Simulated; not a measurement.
`[BH2][Al]([CH3])[CH3]` + `O[SiH](S)Cl` → `BO[SiH](S)Cl` + `[CH3][AlH][CH3]`  (cleavage of the B–Al bond)

Computed with an electronic-structure code on PBE0-D4/def2-TZVP structures; ΔE is electronic, products minus reactants. CCSD(T)/CBS is the MP2 limit (def2-TZVPP, def2-QZVPP) plus CCSD(T) − MP2 in def2-TZVPP, frozen cores. DFT in def2-TZVPP. B3LYP here is the variant with VWN-RPA as its local correlation; programs differ in this. One conformer a species, not always the lowest.

```json
{"level": "r2SCAN-D4", "ΔE (eV)": "-1.69"}
{"level": "PBE0-D4", "ΔE (eV)": "-1.63"}
{"level": "ωB97X-V", "ΔE (eV)": "-1.70"}
{"level": "PBE", "ΔE (eV)": "-1.58"}
{"level": "B3LYP", "ΔE (eV)": "-1.73"}
{"level": "SCS-MP2/def2-TZVPP", "ΔE (eV)": "-1.78"}
{"level": "MP2/def2-QZVPP", "ΔE (eV)": "-1.77"}
{"level": "SCS-MP2/def2-QZVPP", "ΔE (eV)": "-1.77"}
```

(1) What does CCSD(T)/CBS give? (An estimate is asked.)

Largest T1 diagnostic among the species: 0.012.

Answers

(1) The calculation gave: -1.69 eV. The listed levels differ from it by 0.00, 0.06, -0.01, 0.11, -0.04, -0.09, -0.08, -0.08 eV.

In def2-TZVPP, CCSD(T) changes the Hartree–Fock value by +0.12 eV (the triples alone add +0.00 eV) and MP2 changes it by +0.05 eV. From PBE to PBE0 (25 % exact exchange), in def2-TZVPP and without D4, ΔE moves by −0.03 eV.

CCSD(T)/CBS has its own doubt, a few kJ/mol and more with outer-core shells, so smaller differences from it don't rank the levels.

Wall times of runs on species here (7 to 12 atoms): PBE0-D4/def2-TZVPP single point (4 runs), 1.1 to 4.2 s each on 2 to 4 threads; PBE0-D4/def2-TZVP vibrational analysis (3 runs), 90 s to 2.9 min each on 2 threads. They ran on various AMD EPYC and Arm Neoverse processors (where recorded). Some hosts were shared, and the program was a development build.
